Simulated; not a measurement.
These are B3LYP-D3(BJ)/def2-TZVP run with values and carry that method's errors. In this run the bonds changed from the drawn structure [SiH2]C[SiH2]. No frequencies were computed at this level; a stability line speaks of the orbitals, not of the geometry.

Input:
```yaml
crystal:
  periodic: [false, false, false]
  atoms:
    - { symbol: Si, position_ang: [-1.300786, 0.661845, -0.205514] }
    - { symbol: C, position_ang: [-0.342416, -0.951961, -0.015134] }
    - { symbol: Si, position_ang: [1.441509, -0.353741, 0.214671] }
    - { symbol: H, position_ang: [-0.949398, 1.424953, -1.397214] }
    - { symbol: H, position_ang: [-1.284874, 1.506406, 0.983776] }
    - { symbol: H, position_ang: [-0.684586, -1.525192, 0.843265] }
    - { symbol: H, position_ang: [-0.439978, -1.58461, -0.894252] }
    - { symbol: H, position_ang: [1.946625, 0.368491, -0.949705] }
    - { symbol: H, position_ang: [1.613903, 0.453807, 1.420106] }
basis:
  gaussian: { orbitals: def2-tzvp }
hamiltonian:
  xc: b3lyp
  dispersion: d3bj
relax:
  max_steps: 150
```

Output:

```
[...]
relax step   8: F+E_penalty+E_count = -16890.43033329 eV  Δ(F+E_penalty+E_count) = -8.254e-3 eV  max|allowed force component| = 7.316e-1 eV/Å  Δτ_max = 0.1992 Å  (35 SCF iters, accepted)
these checks for a lower state are left out or cut short: starts, cluster_reference, orbital_swaps, neighbouring_geometries, increment
966 factors; their error is unknown
mean field -16890.08437497 eV, -620.6991522697 hartree, gradient 1.8e-5 eV, S^2 0.000000; 0 other end points of the search recorded, 0 dependent functions left out
reference -16890.08464045 eV, -620.6991620261 hartree; 20, 20 occupied and 121, 121 virtual orbitals, 966 factors
relax step   9: F+E_penalty+E_count = -16890.46196549 eV  Δ(F+E_penalty+E_count) = -3.163e-2 eV  max|allowed force component| = 6.345e-1 eV/Å  Δτ_max = 0.0334 Å  (31 SCF iters, accepted)
these checks for a lower state are left out or cut short: starts, cluster_reference, orbital_swaps, neighbouring_geometries, increment
966 factors; their error is unknown
mean field -16890.24481906 eV, -620.7050484812 hartree, gradient 1.0e-5 eV, S^2 0.000000; 0 other end points of the search recorded, 0 dependent functions left out
reference -16890.24508252 eV, -620.7050581634 hartree; 20, 20 occupied and 121, 121 virtual orbitals, 966 factors
relax step  10: F+E_penalty+E_count = -16890.60915036 eV  Δ(F+E_penalty+E_count) = -1.472e-1 eV  max|allowed force component| = 4.870e-1 eV/Å  Δτ_max = 0.1956 Å  (36 SCF iters, accepted)
these checks for a lower state are left out or cut short: starts, cluster_reference, orbital_swaps, neighbouring_geometries, increment
966 factors; their error is unknown
mean field -16890.26148064 eV, -620.7056607830 hartree, gradient 1.7e-5 eV, S^2 0.000000; 0 other end points of the search recorded, 0 dependent functions left out
reference -16890.26174338 eV, -620.7056704385 hartree; 20, 20 occupied and 121, 121 virtual orbitals, 966 factors
relax step  11: F+E_penalty+E_count = -16890.62720199 eV  Δ(F+E_penalty+E_count) = -1.805e-2 eV  max|allowed force component| = 7.454e-1 eV/Å  Δτ_max = 0.1736 Å  (30 SCF iters, accepted)
these checks for a lower state are left out or cut short: starts, cluster_reference, orbital_swaps, neighbouring_geometries, increment
966 factors; their error is unknown
mean field evaluation 96: about -16890.2931 eV, gradient 1.3e-5 eV
mean field -16890.29306924 eV, -620.7068216428 hartree, gradient 1.3e-5 eV, S^2 0.000000; 0 other end points of the search recorded, 0 dependent functions left out
reference -16890.29333031 eV, -620.7068312368 hartree; 20, 20 occupied and 121, 121 virtual orbitals, 966 factors
relax step  12: F+E_penalty+E_count = -16890.65976520 eV  Δ(F+E_penalty+E_count) = -3.256e-2 eV  max|allowed force component| = 2.372e-1 eV/Å  Δτ_max = 0.0772 Å  (31 SCF iters, accepted)
these checks for a lower state are left out or cut short: starts, cluster_reference, orbital_swaps, neighbouring_geometries, increment
966 factors; their error is unknown
mean field -16890.30032656 eV, -620.7070883443 hartree, gradient 1.1e-5 eV, S^2 0.000000; 0 other end points of the search recorded, 0 dependent functions left out
reference -16890.30058483 eV, -620.7070978355 hartree; 20, 20 occupied and 121, 121 virtual orbitals, 966 factors
relax step  13: F+E_penalty+E_count = -16890.66897750 eV  Δ(F+E_penalty+E_count) = -9.212e-3 eV  max|allowed force component| = 3.181e-1 eV/Å  Δτ_max = 0.0903 Å  (30 SCF iters, accepted)
these checks for a lower state are left out or cut short: starts, cluster_reference, orbital_swaps, neighbouring_geometries, increment
966 factors; their error is unknown
mean field -16890.35728575 eV, -620.7091815559 hartree, gradient 7.5e-6 eV, S^2 0.000000; 0 other end points of the search recorded, 0 dependent functions left out
reference -16890.35754463 eV, -620.7091910695 hartree; 20, 20 occupied and 121, 121 virtual orbitals, 966 factors
relax step  14: F+E_penalty+E_count = -16890.72527741 eV  Δ(F+E_penalty+E_count) = -5.630e-2 eV  max|allowed force component| = 2.846e-1 eV/Å  Δτ_max = 0.1603 Å  (29 SCF iters, accepted)
these checks for a lower state are left out or cut short: starts, cluster_reference, orbital_swaps, neighbouring_geometries, increment
966 factors; their error is unknown
mean field -16890.48106094 eV, -620.7137302103 hartree, gradient 1.5e-5 eV, S^2 0.000000; 0 other end points of the search recorded, 0 dependent functions left out
reference -16890.48132047 eV, -620.7137397478 hartree; 20, 20 occupied and 121, 121 virtual orbitals, 966 factors
relax step  15: F+E_penalty+E_count = -16890.85070980 eV  Δ(F+E_penalty+E_count) = -1.254e-1 eV  max|allowed force component| = 3.467e-1 eV/Å  Δτ_max = 0.1996 Å  (29 SCF iters, accepted)
these checks for a lower state are left out or cut short: starts, cluster_reference, orbital_swaps, neighbouring_geometries, increment
966 factors; their error is unknown
mean field -16890.57825372 eV, -620.7173019792 hartree, gradient 9.1e-6 eV, S^2 0.000000; 0 other end points of the search recorded, 0 dependent functions left out
reference -16890.57851270 eV, -620.7173114963 hartree; 20, 20 occupied and 121, 121 virtual orbitals, 966 factors
relax step  16: F+E_penalty+E_count = -16890.95546884 eV  Δ(F+E_penalty+E_count) = -1.048e-1 eV  max|allowed force component| = 2.304e-1 eV/Å  Δτ_max = 0.1962 Å  (29 SCF iters, accepted)
these checks for a lower state are left out or cut short: starts, cluster_reference, orbital_swaps, neighbouring_geometries, increment
966 factors; their error is unknown
mean field evaluation 128: about -16890.6060 eV, gradient 2.4e-1 eV
mean field -16890.60623073 eV, -620.7183301153 hartree, gradient 7.8e-6 eV, S^2 0.000000; 0 other end points of the search recorded, 0 dependent functions left out
reference -16890.60649042 eV, -620.7183396588 hartree; 20, 20 occupied and 121, 121 virtual orbitals, 966 factors
relax step  17: F+E_penalty+E_count = -16890.99604484 eV  Δ(F+E_penalty+E_count) = -4.058e-2 eV  max|allowed force component| = 2.984e-1 eV/Å  Δτ_max = 0.1952 Å  (30 SCF iters, accepted)
these checks for a lower state are left out or cut short: starts, cluster_reference, orbital_swaps, neighbouring_geometries, increment
966 factors; their error is unknown
mean field -16890.58563409 eV, -620.7175732026 hartree, gradient 1.2e-5 eV, S^2 0.000000; 0 other end points of the search recorded, 0 dependent functions left out
reference -16890.58589358 eV, -620.7175827388 hartree; 20, 20 occupied and 121, 121 virtual orbitals, 966 factors
relax step  18: F+E_penalty+E_count = -16890.97537303 eV  Δ(F+E_penalty+E_count) = +2.067e-2 eV  max|allowed force component| = 5.886e-1 eV/Å  Δτ_max = 0.1988 Å  (29 SCF iters, rejected (line search))
these checks for a lower state are left out or cut short: starts, cluster_reference, orbital_swaps, neighbouring_geometries, increment
966 factors; their error is unknown
mean field -16890.63055049 eV, -620.7192238499 hartree, gradient 1.2e-5 eV, S^2 0.000000; 0 other end points of the search recorded, 0 dependent functions left out
reference -16890.63081018 eV, -620.7192333934 hartree; 20, 20 occupied and 121, 121 virtual orbitals, 966 factors
relax step  19: F+E_penalty+E_count = -16891.01972415 eV  Δ(F+E_penalty+E_count) = -2.368e-2 eV  max|allowed force component| = 1.088e-1 eV/Å  Δτ_max = 0.0963 Å  (30 SCF iters, accepted)
these checks for a lower state are left out or cut short: starts, cluster_reference, orbital_swaps, neighbouring_geometries, increment
966 factors; their error is unknown
mean field -16890.62548351 eV, -620.7190376420 hartree, gradient 1.0e-5 eV, S^2 0.000000; 0 other end points of the search recorded, 0 dependent functions left out
reference -16890.62574294 eV, -620.7190471756 hartree; 20, 20 occupied and 121, 121 virtual orbitals, 966 factors
relax step  20: F+E_penalty+E_count = -16891.01662169 eV  Δ(F+E_penalty+E_count) = +3.102e-3 eV  max|allowed force component| = 1.166e-1 eV/Å  Δτ_max = 0.0307 Å  (31 SCF iters, rejected (line search))
these checks for a lower state are left out or cut short: starts, cluster_reference, orbital_swaps, neighbouring_geometries, increment
966 factors; their error is unknown
mean field evaluation 160: about -16890.6318 eV, gradient 1.0e-5 eV
mean field -16890.63184718 eV, -620.7192715023 hartree, gradient 1.0e-5 eV, S^2 0.000000; 0 other end points of the search recorded, 0 dependent functions left out
reference -16890.63210702 eV, -620.7192810515 hartree; 20, 20 occupied and 121, 121 virtual orbitals, 966 factors
relax step  21: F+E_penalty+E_count = -16891.02113562 eV  Δ(F+E_penalty+E_count) = -1.411e-3 eV  max|allowed force component| = 5.996e-2 eV/Å  Δτ_max = 0.0150 Å  (32 SCF iters, accepted)
these checks for a lower state are left out or cut short: starts, cluster_reference, orbital_swaps, neighbouring_geometries, increment
966 factors; their error is unknown
mean field -16890.63341950 eV, -620.7193292840 hartree, gradient 1.0e-5 eV, S^2 0.000000; 0 other end points of the search recorded, 0 dependent functions left out
reference -16890.63367945 eV, -620.7193388371 hartree; 20, 20 occupied and 121, 121 virtual orbitals, 966 factors
relax step  22: F+E_penalty+E_count = -16891.02216460 eV  Δ(F+E_penalty+E_count) = -1.029e-3 eV  max|allowed force component| = 8.240e-2 eV/Å  Δτ_max = 0.0259 Å  (31 SCF iters, accepted)
these checks for a lower state are left out or cut short: starts, cluster_reference, orbital_swaps, neighbouring_geometries, increment
966 factors; their error is unknown
mean field -16890.63349400 eV, -620.7193320221 hartree, gradient 1.0e-5 eV, S^2 0.000000; 0 other end points of the search recorded, 0 dependent functions left out
reference -16890.63375390 eV, -620.7193415732 hartree; 20, 20 occupied and 121, 121 virtual orbitals, 966 factors
relax step  23: F+E_penalty+E_count = -16891.02216954 eV  Δ(F+E_penalty+E_count) = -4.944e-6 eV  max|allowed force component| = 7.870e-2 eV/Å  Δτ_max = 0.0167 Å  (31 SCF iters, accepted)
these checks for a lower state are left out or cut short: starts, cluster_reference, orbital_swaps, neighbouring_geometries, increment
966 factors; their error is unknown
mean field -16890.63374361 eV, -620.7193411948 hartree, gradient 1.0e-5 eV, S^2 0.000000; 0 other end points of the search recorded, 0 dependent functions left out
reference -16890.63400351 eV, -620.7193507462 hartree; 20, 20 occupied and 121, 121 virtual orbitals, 966 factors
relax step  24: F+E_penalty+E_count = -16891.02260461 eV  Δ(F+E_penalty+E_count) = -4.351e-4 eV  max|allowed force component| = 1.256e-2 eV/Å  Δτ_max = 0.0056 Å  (32 SCF iters, accepted)
these checks for a lower state are left out or cut short: starts, cluster_reference, orbital_swaps, neighbouring_geometries, increment
966 factors; their error is unknown
mean field -16890.63380407 eV, -620.7193434166 hartree, gradient 1.6e-5 eV, S^2 0.000000; 0 other end points of the search recorded, 0 dependent functions left out
reference -16890.63406401 eV, -620.7193529695 hartree; 20, 20 occupied and 121, 121 virtual orbitals, 966 factors
relax step  25: F+E_penalty+E_count = -16891.02260412 eV  Δ(F+E_penalty+E_count) = +4.897e-7 eV  max|allowed force component| = 8.621e-3 eV/Å  Δτ_max = 0.0072 Å  (23 SCF iters, rejected (line search))
these checks for a lower state are left out or cut short: starts, cluster_reference, orbital_swaps, neighbouring_geometries, increment
966 factors; their error is unknown
mean field evaluation 192: about -16890.6337 eV, gradient 9.7e-6 eV
mean field -16890.63366270 eV, -620.7193382217 hartree, gradient 9.7e-6 eV, S^2 0.000000; 0 other end points of the search recorded, 0 dependent functions left out
reference -16890.63392270 eV, -620.7193477762 hartree; 20, 20 occupied and 121, 121 virtual orbitals, 966 factors
relax step  26: F+E_penalty+E_count = -16891.02260960 eV  Δ(F+E_penalty+E_count) = -4.981e-6 eV  max|allowed force component| = 1.934e-2 eV/Å  Δτ_max = 0.0023 Å  (23 SCF iters, accepted)
these checks for a lower state are left out or cut short: starts, cluster_reference, orbital_swaps, neighbouring_geometries, increment
966 factors; their error is unknown
mean field -16890.63379531 eV, -620.7193430950 hartree, gradient 1.4e-5 eV, S^2 0.000000; 0 other end points of the search recorded, 0 dependent functions left out
reference -16890.63405525 eV, -620.7193526476 hartree; 20, 20 occupied and 121, 121 virtual orbitals, 966 factors
relax step  27: F+E_penalty+E_count = -16891.02264025 eV  Δ(F+E_penalty+E_count) = -3.065e-5 eV  max|allowed force component| = 2.646e-3 eV/Å  Δτ_max = 0.0022 Å  (22 SCF iters, accepted)
966 factors; their error is unknown
mean field -16890.63379531 eV, -620.7193430950 hartree, gradient 1.4e-5 eV, S^2 0.000000; 1 other end points of the search recorded, 0 dependent functions left out
reference -16890.63405525 eV, -620.7193526476 hartree; 20, 20 occupied and 121, 121 virtual orbitals, 966 factors
Total energy: -16891.02290019 eV, -620.7336424353 hartree
Atom 0 at    -0.519877     0.763567    -0.328927 Å, force    -0.001365     0.000000     0.001294 eV/Å
Atom 1 at    -0.289113    -1.029158    -0.004679 Å, force     0.001071    -0.002646    -0.000855 eV/Å
Atom 2 at     1.618068    -0.576844     0.111847 Å, force    -0.001701    -0.000257     0.000411 eV/Å
Atom 3 at    -0.995008     1.178769    -1.663454 Å, force     0.000890     0.001226    -0.001414 eV/Å
Atom 4 at    -1.055546     1.601056     0.757035 Å, force     0.000908     0.001523     0.000643 eV/Å
Atom 5 at    -0.736467    -1.382625     0.920068 Å, force     0.000486    -0.000300    -0.000476 eV/Å
Atom 6 at    -0.530445    -1.684955    -0.836669 Å, force     0.000124    -0.000921     0.000872 eV/Å
Atom 7 at     1.029842     1.092468    -0.454706 Å, force    -0.000707     0.001259    -0.000924 eV/Å
Atom 8 at     1.478545     0.037721     1.499484 Å, force     0.000295     0.000114     0.000448 eV/Å
Dipole moment:    -0.359742     0.053747    -0.024508 e Å
```

Cost: roughly 100 core-seconds.
